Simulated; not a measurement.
Species: neutral lithium. Configuration: [He] 2s(up 0.75, down 0.25) (fractional occupations, a model configuration).

All-electron calculation, scalar-relativistic Kohn-Sham, BLYP, spin-polarised, spherical densities, finite nucleus; Fermi nuclear charge, rms radius 2.444 fm. Program: a radial shooting solver on a logarithmic mesh with Libxc functionals.

Energy parts (hartree):
| part | energy |
|---|---|
| total | -7.47751 |
| kinetic | 7.43783 |
| electron-nucleus | -17.14758 |
| Hartree | 4.04883 |
| exchange-correlation | -1.81659 |

Orbitals (lengths in bohr, moments of r in powers of bohr; r(90%) holds 90 % of the orbital's charge):
[
 {"orbital": "1s up", "occ.": "1", "eigenvalue (hartree)": "-1.91315", "r(90%)": "1.06", "<r^2>": "0.4658", "<1/r>": "2.677", "<r^4>": "0.6045"},
 {"orbital": "1s down", "occ.": "1", "eigenvalue (hartree)": "-1.90962", "r(90%)": "1.06", "<r^2>": "0.4672", "<1/r>": "2.675", "<r^4>": "0.6079"},
 {"orbital": "2s up", "occ.": "0.75", "eigenvalue (hartree)": "-0.10694", "r(90%)": "6.06", "<r^2>": "17.49", "<1/r>": "0.3656", "<r^4>": "575.4"},
 {"orbital": "2s down", "occ.": "0.25", "eigenvalue (hartree)": "-0.09317", "r(90%)": "6.34", "<r^2>": "18.88", "<1/r>": "0.3586", "<r^4>": "692.2"}
]

The highest occupied level is 2s down at -2.535 eV. Summed over all electrons, <r^2> = 18.77 bohr^2, which gives a Langevin (diamagnetic) susceptibility term of -14.9 x 10^-6 cm^3/mol. Spin moment in Bohr magnetons: 0.5. The density falls to 0.001 e/bohr^3 at r = 4.12 bohr. The electron density at the nucleus is 14.19 e/bohr^3 (large components only).

Cost: the calculation behind this took 0.22 s (wall time) on one thread (processor not recorded).
